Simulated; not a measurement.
`BN(B)[SiH2]C` + HI → `BI` + `BN[SiH2]C` at 298.15 K and 1 bar (ligand exchange at a B–N bond).

Program: an electronic-structure code. Geometries: PBE0-D4/def2-TZVP. ΔE: electronic, gas phase. CCSD(T)/CBS is the MP2 limit (def2-TZVPP, def2-QZVPP) plus CCSD(T) − MP2 in def2-TZVPP, frozen cores. This one scheme is used for every species. Elements past krypton have def2 core potentials. For I outer-core shells are correlated without core-valence functions, which leaves a few kJ/mol of doubt a bond. Each species was taken in one conformer, which may not be the lowest.

| species | CCSD(T)/CBS energy (Eh) | H − E (kJ/mol) | S (J/(mol·K)) |
| --- | --- | --- | --- |
| `BN(B)[SiH2]C` | -436.91483 | 296.0 | 353.3 |
| HI | -298.03592 | 22.7 | 206.5 |
| `BI` | -323.43628 | 63.5 | 253.8 |
| `BN[SiH2]C` | -411.50828 | 262.7 | 332.6 |

H − E and S are ideal-gas, rigid-rotor, harmonic terms from PBE0-D4/def2-TZVP, for one conformer and one mirror image of each species. 1 Eh = 2625.50 kJ/mol, R = 8.31446 J/(mol·K).

Task: By hand: ΔE, ΔH, ΔS and ΔG.

Result: ΔE = (-323.43628) + (-411.50828) − (-436.91483) − (-298.03592) = 0.00619 Eh = 16.3 kJ/mol. Δ(H − E) = 63.5 + 262.7 − 296.0 − 22.7 = 7.5, so ΔH = 23.8 kJ/mol. ΔS = 253.8 + 332.6 − 353.3 − 206.5 = 26.6 J/(mol·K). ΔG = 23.8 − 298.15 × (26.6)/1000 = 15.9 kJ/mol.

Task: By hand: the equilibrium constant, and the temperature at which ΔG would vanish if ΔH and ΔS stayed fixed.

Result: log₁₀ K = −ΔG/(RT ln 10) = -2.8. ΔG = 0 at ΔH/ΔS = 895 K.

ΔH outweighs TΔS. A doubt of 5 kJ/mol in ΔE shifts log₁₀ K by 0.9 here. Other conformers and mirror images would add mixing entropy, several J/(mol·K) or more a flexible species. Modes under 60 cm⁻¹, often nearly free rotors, make the harmonic entropy too high. These are equilibria of isolated gas molecules and say nothing of rates. Largest T1 diagnostic: 0.012 (customary marks: 0.02 for closed shells, 0.045 for open ones).

Wall times of runs on species here (2 to 14 atoms): PBE0-D4/def2-TZVPP single point (4 runs), 0.35 to 5 s each on 2 to 4 threads; CCSD(T)/def2-QZVPP single point (3 runs), 2.6 to 17 s each on 2 to 4 threads, plus one NVIDIA H100 GPU for one of the runs; PBE0-D4/def2-TZVP relaxation (4 runs), 2 to 37 s each on 2 to 4 threads; PBE0-D4/def2-TZVP vibrational analysis (4 runs), 3.6 s to 3.8 min each on 2 to 4 threads. The processor was Arm Neoverse V1 (where recorded). Some hosts and some GPUs were shared with other jobs. The program was a development build.
